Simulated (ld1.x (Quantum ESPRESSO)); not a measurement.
## Scattering properties, PAW potential for nickel

nickel (Ni), PAW, made with ld1.x (Quantum ESPRESSO) 7.5 (PBEsol, fully relativistic). Core [Ne] 3s2, reference 3p6 3d8 4s1.75 4p0 (charge +0.25). Waves: 4s (bound): rcut 2.15, rcutus 2.30 bohr; 4s channel at 3.1 Ry: rcut 2.15, rcutus 2.30 bohr; 3p (bound): rcut 1.10, rcutus 1.20 bohr; 4p (bound, empty): rcut 1.10, rcutus 1.20 bohr; 3d (bound): rcut 0.95, rcutus 1.30 bohr; 3d channel at 3.15 Ry: rcut 0.95, rcutus 1.30 bohr. Local part: all-electron potential smoothed inside 1.75 bohr (lloc = -1). Core correction: Bessel-smoothed model core inside 0.75 bohr. Augmentation charge: PSQ, inside the norm-conserving radii.

Open shells are filled in proportion to 2j + 1 (rel_dist='average').

The phase is arctan(r·u′/u) with u = r·R(r), unwrapped; energies in Ry, scanned from -7 to 5 Ry. A pole is an energy at which the radial function vanishes at the test radius. The pseudo phase is shifted by a multiple of π to meet the all-electron one at the reference energy, and phase errors are pseudo minus all-electron; the curves can meet again beyond the range given. Levels narrower than the energy grid can be missing from the lists of poles.

```json
{"channel": "s", "radius (bohr)": "2.49", "reference energy (Ry)": "-0.55", "poles, all-electron": "1.35", "poles, pseudo": "1.35", "unbroken range about the reference energy with phases within 0.05 rad": "below 4.6", "phase error 1 Ry above the reference energy (rad)": "-0.000"}
{"channel": "p1/2", "radius (bohr)": "2.49", "reference energy (Ry)": "-0.20", "poles, all-electron": "-5.49, 2.40", "poles, pseudo": "-5.49, 2.40", "unbroken range about the reference energy with phases within 0.05 rad": "the whole range", "phase error 1 Ry above the reference energy (rad)": "+0.000"}
{"channel": "p3/2", "radius (bohr)": "2.49", "reference energy (Ry)": "-0.19", "poles, all-electron": "-5.32, 2.46", "poles, pseudo": "-5.32, 2.47", "unbroken range about the reference energy with phases within 0.05 rad": "the whole range", "phase error 1 Ry above the reference energy (rad)": "+0.000"}
{"channel": "d3/2", "radius (bohr)": "2.49", "reference energy (Ry)": "-0.82", "poles, all-electron": "-0.71, 4.35", "poles, pseudo": "-0.71, 4.35", "unbroken range about the reference energy with phases within 0.05 rad": "the whole range", "phase error 1 Ry above the reference energy (rad)": "+0.000"}
{"channel": "d5/2", "radius (bohr)": "2.49", "reference energy (Ry)": "-0.80", "poles, all-electron": "-0.69, 4.37", "poles, pseudo": "-0.69, 4.37", "unbroken range about the reference energy with phases within 0.05 rad": "the whole range", "phase error 1 Ry above the reference energy (rad)": "+0.000"}
```

The ghost test of this file was not conclusive.

Phases in the d5/2 channel:

```
E (Ry)  all-electron  pseudo
 -7.00         1.420   1.420
 -6.48         1.414   1.414
 -5.96         1.407   1.407
 -5.44         1.400   1.400
 -4.92         1.391   1.391
 -4.40         1.381   1.381
 -3.88         1.369   1.369
 -3.36         1.354   1.354
 -2.84         1.335   1.335
 -2.32         1.308   1.308
 -1.80         1.265   1.265
 -1.28         1.162   1.162
 -0.76        -1.387  -1.387
 -0.24        -1.848  -1.848
  0.28        -1.985  -1.985
  0.80        -2.194  -2.193
  1.32        -2.705  -2.704
  1.84        -3.716  -3.715
  2.36        -4.275  -4.275
  2.88        -4.490  -4.490
  3.40        -4.599  -4.599
  3.92        -4.668  -4.668
  4.44        -4.719  -4.719
  4.96        -4.764  -4.763
```

Run time: the run behind this took 4.4 s (wall time) on one thread (processor not recorded).
